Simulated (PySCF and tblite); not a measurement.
Values are calculated unless marked as measured or tabulated.
# Dynamics report: rearrangement

System: C₉H₈F₂, numbered as in [F:1][C:2]1([F:3])[C@H:4]2[CH:5]=[CH:6][C@@H:7]3[C@H:8]([CH:9]=[CH:10]2)[C@H:11]13.

Motion: Cope rearrangement (breaking C7–C8, making C5–C10). Level: PBE0/pcSseg-1 + D3(BJ), IEF-PCM water on GFN2-xTB stationary points, with GFN2-xTB thermal terms. Rate constants are transition-state-theory values, counting equivalent paths, without tunnelling. Shieldings: GIAO at the same DFT level; methyl-like tops are averaged, other torsions stay as in the two minima; line shapes leave out couplings. Run with tblite and PySCF.

```tsv
point	symmetry	E(GFN2) kcal/mol	E(DFT) kcal/mol	ZPE change kcal/mol	lowest mode cm⁻¹	dipole D
start	Cs	0.0	0.0	0.00	115	3.38
saddle	C2v	9.9	15.1	-1.20	434i	3.33
end	Cs	0.0	0.0	0.00	115	3.38
```

```json
{"Electronic barrier": "15.1 kcal/mol", "Barrier with zero-point energy": "13.9 kcal/mol", "ΔH‡ (298 K)": "13.7 kcal/mol", "ΔS‡ (298 K, symmetry apart)": "-1.2 cal/(mol K)", "Paths": "1 equivalent path", "End point": "the same structure with atoms interchanged, or its mirror image", "Mean lifetime of the start against this motion at 298 K": "3.2 ms", "Cost": "110 s on 1 thread of Arm Neoverse V2 (shared host) (rough), peak memory 1.2 GiB, launched as `OMP_NUM_THREADS=1 python ens_run.py task.json out`"}
```

```json
{"T/K": "200", "ΔG‡ kcal/mol": "13.9", "k s⁻¹": "0.0024"}
{"T/K": "250", "ΔG‡ kcal/mol": "14.0", "k s⁻¹": "3"}
{"T/K": "298", "ΔG‡ kcal/mol": "14.1", "k s⁻¹": "308"}
{"T/K": "350", "ΔG‡ kcal/mol": "14.1", "k s⁻¹": "1.1×10⁴"}
{"T/K": "400", "ΔG‡ kcal/mol": "14.2", "k s⁻¹": "1.5×10⁵"}
```

ΔG and ΔG‡ leave out symmetry numbers and mirror images; rates count paths: 1 out.

Sites that the motion interchanges:

| nucleus | site | ppm | scale |
| --- | --- | --- | --- |
| ¹³C | C5, C10 | 134.4 | δ against TMS |
| ¹³C | C7, C8 | 31.5 | δ against TMS |
| ¹³C | C4 | 45.3 | δ against TMS |
| ¹³C | C11 | 27.7 | δ against TMS |
| ¹H | H on C5, H on C10 | 6.38 | δ against TMS |
| ¹H | H on C7, H on C8 | 2.90 | δ against TMS |
| ¹H | H on C4 | 3.11 | δ against TMS |
| ¹H | H on C11 | 2.55 | δ against TMS |

| nucleus | sites | ¹H MHz | spread Hz | coalescence K | k there s⁻¹ |
| --- | --- | --- | --- | --- | --- |
| ¹³C | C5, C10 / C7, C8 | 360 | 9316 | 361 | 2.1×10⁴ |
| ¹³C | C5, C10 / C7, C8 | 500 | 12939 | 367 | 2.9×10⁴ |
| ¹³C | C5, C10 / C7, C8 | 700 | 18115 | 373 | 4×10⁴ |
| ¹³C | C4 / C11 | 360 | 1598 | 332 | 3540 |
| ¹³C | C4 / C11 | 500 | 2219 | 337 | 4960 |
| ¹³C | C4 / C11 | 700 | 3106 | 342 | 6950 |
| ¹H | H on C5, H on C10 / H on C7, H on C8 | 360 | 1251 | 328 | 2770 |
| ¹H | H on C5, H on C10 / H on C7, H on C8 | 500 | 1737 | 333 | 3860 |
| ¹H | H on C5, H on C10 / H on C7, H on C8 | 700 | 2432 | 338 | 5410 |
| ¹H | H on C4 / H on C11 | 360 | 204 | 303 | 454 |
| ¹H | H on C4 / H on C11 | 500 | 283 | 307 | 633 |
| ¹H | H on C4 / H on C11 | 700 | 396 | 312 | 880 |

DFT energies on a tight-binding saddle of a bond shift can be off by several kcal/mol.
